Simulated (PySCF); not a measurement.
CH₄F₂Si, SMILES C[SiH](F)F. Heavy atoms are numbered as in [SiH:1]([CH3:2])([F:3])[F:4]. Hydrogens are named by the atom that carries them.

Geometry optimised at PBE-D3(BJ)/def2-SVP.

Level of theory: PBE/def2-TZVPD in PySCF.

Mulliken values depend strongly on the basis, most of all with diffuse functions as here. ESP charges are fitted to the potential on shells at 1.4 to 2.0 van der Waals radii. Atomic charges (e), one atom of each kind:

```tsv
atom	IAO	meta-Löwdin	Mulliken	ESP fit
Si1 (SiH)	1.44	1.29	0.53	0.88
C2 (CH3)	-0.78	-0.63	-0.58	-0.78
F3	-0.52	-0.49	-0.27	-0.30
H on Si1	-0.16	-0.12	-0.02	-0.13
H on C2	0.17	0.15	0.21	0.20
```
